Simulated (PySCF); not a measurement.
## Worked example: refractive index and permittivity of the vapour

B(F)(Me)2(NH3) (C₂H₉BFN), SMILES CB(C)F.N (of its parts, which are bonded in the computed structure), neutral, multiplicity 1.

Geometry: B3LYP-D3(BJ)/def2-SVP. The structure was generated by enumeration; whether it is a known compound was not checked.

PBE0/def2-TZVP (PySCF) gives a mean static polarisability of 51.6 bohr³ and a dipole moment of 5.10 D. Take an ideal gas at 298.15 K and 0.01 bar, whether or not the substance is that volatile.

Problem. Work out n − 1 in the optical limit and the static ε − 1.

Solution. 
Polarisability volume α' = 51.6 × 0.148185 = 7.65 Å³. Number density N = p/kT = 2.43e-7 Å⁻³.
Dilute limit of Lorentz–Lorenz: n − 1 = 2π N α' = 1.2e-5.
Orientation term of Debye: μ²/(3kT) = 8.098 Å³ × μ²(D²) = 210.62 Å³.
ε − 1 = 4π N (α' + μ²/3kT) = 0.00067. Orientation of the dipole supplies 96 % of the static response; it can't follow optical fields. Vibrational polarisation and dispersion are left out.
